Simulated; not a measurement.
The numbers below are computed, except where a source is named.
Effect of the nuclear size on the bohrium ion Bh2+, [Rn] 5f14 6d4 7s1. Level of theory: Dirac Kohn-Sham, relativistic LDA (MacDonald-Vosko exchange, VWN5 correlation), spin-unpolarised, spherical densities, finite nucleus; open shells are shared between the two j in proportion to 2j + 1; Fermi nuclear charge, rms radius 5.97 fm (a radial shooting solver on a logarithmic mesh with Libxc functionals). The rms radius is varied about that value; shifts are against it.

[
 {"rms radius (fm)": "5.2565", "total energy shift (eV)": "-357", "density at nucleus (e/bohr^3)": "2.439e+07", "1s1/2 shift (meV)": "-129000", "2s1/2 shift (meV)": "-25900", "6s1/2 shift (meV)": "-112", "6p1/2 shift (meV)": "-10.2", "7s1/2 shift (meV)": "-15.0", "6d5/2 shift (meV)": "3.41", "7p1/2 (empty) shift (meV)": "-0.366"},
 {"rms radius (fm)": "5.7344", "total energy shift (eV)": "-120", "density at nucleus (e/bohr^3)": "2.271e+07", "1s1/2 shift (meV)": "-43500", "2s1/2 shift (meV)": "-8690", "6s1/2 shift (meV)": "-37.6", "6p1/2 shift (meV)": "-3.44", "7s1/2 shift (meV)": "-5.04", "6d5/2 shift (meV)": "1.15", "7p1/2 (empty) shift (meV)": "-0.124"},
 {"rms radius (fm)": "5.9733", "total energy shift (eV)": "0", "density at nucleus (e/bohr^3)": "2.196e+07", "1s1/2 shift (meV)": "0.000", "2s1/2 shift (meV)": "0.000", "6s1/2 shift (meV)": "0.000", "6p1/2 shift (meV)": "0.000", "7s1/2 shift (meV)": "0.000", "6d5/2 shift (meV)": "0.000", "7p1/2 (empty) shift (meV)": "0.000"},
 {"rms radius (fm)": "6.4452", "total energy shift (eV)": "239", "density at nucleus (e/bohr^3)": "2.063e+07", "1s1/2 shift (meV)": "86800", "2s1/2 shift (meV)": "17300", "6s1/2 shift (meV)": "75.0", "6p1/2 shift (meV)": "6.91", "7s1/2 shift (meV)": "10.1", "6d5/2 shift (meV)": "-2.29", "7p1/2 (empty) shift (meV)": "0.252"},
 {"rms radius (fm)": "6.6961", "total energy shift (eV)": "368", "density at nucleus (e/bohr^3)": "1.999e+07", "1s1/2 shift (meV)": "134000", "2s1/2 shift (meV)": "26700", "6s1/2 shift (meV)": "115", "6p1/2 shift (meV)": "10.6", "7s1/2 shift (meV)": "15.5", "6d5/2 shift (meV)": "-3.52", "7p1/2 (empty) shift (meV)": "0.390"}
]

Slopes of the eigenvalues against <r^2> in GHz/fm^2, as finite differences over the two radii next to the reference (eigenvalue slopes, not the field-shift constants of lines): 1s1/2 3640000, 2s1/2 727000, 6s1/2 3140, 6p1/2 289, 7s1/2 422, 6d5/2 -95.9, 7p1/2 (empty) 10.5.

Cost: 5 timed runs behind this took 0.21 s of wall time each, on one thread (processor not recorded).
